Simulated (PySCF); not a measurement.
# A computed series M(ox)

Computed with PySCF 2.14.0, PBE0, def2-SVP on the ligands, density fitting, scalar-relativistic core potentials, no spin-orbit coupling, vacuum. Each member is relaxed from one template within its symmetry. Distances are means of the shortest metal–ligand contacts, charges and spins Mulliken's. lcecp potentials hold a fixed number of 4f electrons in the core, out of states, spins and gaps. Ligands: ox oxalate.

| metal | basis on the metal | point group | M–ox (Å) | charge on M (e) | dipole (D) | strongest infrared band, degenerate modes summed (cm⁻¹) | unstable modes (below −25 cm⁻¹) |
| --- | --- | --- | --- | --- | --- | --- | --- |
| Ce | lcecp-0-SVP with ECP48 | C2v | 2.265 | 1.07 | 14.84 | 1886 | 0 |
| Gd | lcecp-0-SVP with ECP54 | C2v | 2.189 | 1.05 | 14.67 | 1888 | 0 |
| Tm | lcecp-0-SVP with ECP59 | C2v | 2.147 | 1.05 | 14.68 | 1886 | 0 |
| Pb | def2-SVP with ECP60 | C2v | 2.145 | 0.96 | 9.64 | 1337 | 0 |

A further member has point group C2v, M–ox (Å) 2.210, charge on M (e) 1.05, dipole (D) 14.69, strongest infrared band, degenerate modes summed (cm⁻¹) 1888, unstable modes (below −25 cm⁻¹) 0. Which metal is it?

Sm, lcecp-0-SVP with ECP52. This is one of several that fit.

From Ce to Tm the M–ox distance shrinks by 0.12 Å, the lanthanide contraction.

One start shape was tried for each, so a minimum needn't be the lowest isomer. Oxidation states forced by the potential, rare, strongly oxidising or of another configuration in reality: Ce(ox), Gd(ox).

Cost: 15 timed runs behind this (inputs of 7 atoms) needed 16 to 94 s of wall time each (median 32 s), on 2 threads of Arm Neoverse V1 or Arm Neoverse V2. The hosts were shared with other jobs.
